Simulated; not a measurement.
The nuclear charge of the actinium ion Ac2+ is varied continuously with 87 electrons held in [Rn] 7s1. All-electron calculation, Dirac Kohn-Sham, PBEsol, spin-unpolarised, spherical densities, finite nucleus; Fermi nuclear charge, rms radius 5.6697 fm. Program: a radial shooting solver on a logarithmic mesh with Libxc functionals. By the Hellmann-Feynman theorem dE/dZ = E(electron-nucleus)/Z, the electronic potential at the nucleus (averaged over a nucleus of fixed radius).

| Z | E (hartree) | E(electron-nucleus)/Z (hartree) | HOMO | e(HOMO) (eV) | <r> HOMO (bohr) |
|---|---|---|---|---|---|
| 88.5 | -25397.5956 | -734.019 | 7s1/2 | -11.018 | 3.952 |
| 89 | -25766.3613 | -741.051 | 7s1/2 | -14.642 | 3.693 |
| 89.5 | -26138.6545 | -748.130 | 7s1/2 | -18.550 | 3.481 |
| 90 | -26514.4989 | -755.256 | 7s1/2 | -22.723 | 3.304 |

The central difference of E at Z = 89 is -741.059 hartree, to compare with the third column; the second derivative is -14.1 hartree.

Timing: 4 timed runs behind this took 0.23 to 0.24 s of wall time each, on one thread (processor not recorded).
